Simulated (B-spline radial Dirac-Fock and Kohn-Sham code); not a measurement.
# Cm⁴⁺: non-radiative channels of the 2s vacancy

System: the Cm⁴⁺ ion, configuration 1s2 2s2 2p6 3s2 3p6 3d10 4s2 4p6 4d10 4f14 5s2 5p6 5d10 5f6 6s2 6p6.

Model: one-electron (LDA, Dirac) transition rates at Dirac-Fock energies. Program: an atomic code on a B-spline grid. Kinetic energies are configuration averages from the vacuum level; the two-hole energies are estimated from single-hole states.

| transition | kinetic energy (eV) | width (meV) | share (%) |
| --- | --- | --- | --- |
| L1-L2N6 | 289.9 | 199 | 1.4 |
| L1-L2N7 | 304.8 | 266 | 1.9 |
| L1-L3M3 | 535.8 | 432 | 3.1 |
| L1-L3M4 | 1132.8 | 3410 | 24.7 |
| L1-L3M5 | 1360.5 | 4090 | 29.6 |
| L1-L3N1 | 3756.5 | 252 | 1.8 |
| L1-L3N4 | 4527.4 | 544 | 3.9 |
| L1-L3N5 | 4584.4 | 635 | 4.6 |
| L1-L3N6 | 4971.6 | 341 | 2.5 |
| L1-L3N7 | 4986.6 | 406 | 2.9 |
| L1-L3O5 | 5367.4 | 125 | 0.9 |
| L1-M1M2 | 12096.1 | 181 | 1.3 |
| L1-M1M3 | 13204.2 | 251 | 1.8 |
| L1-M1M4 | 13805.0 | 182 | 1.3 |
| L1-M1M5 | 14022.4 | 212 | 1.5 |
| L1-M4M5 | 16129.9 | 284 | 2.1 |

Coster-Kronig rates are the weakest part of this model and often come out 1.5 to 2.5 times too large. The listed channels hold 86 % of the non-radiative rate. Summed by principal shells, of 13.8 eV in all: LLM 57.5 %, LLN 20.7 %, LMM 10.3 %, LLO 4.7 %, LMN 4.6 %, LMO 1.0 %.

Values without a named source are computed, but for edge energies of neutral atoms, which are taken from tables.
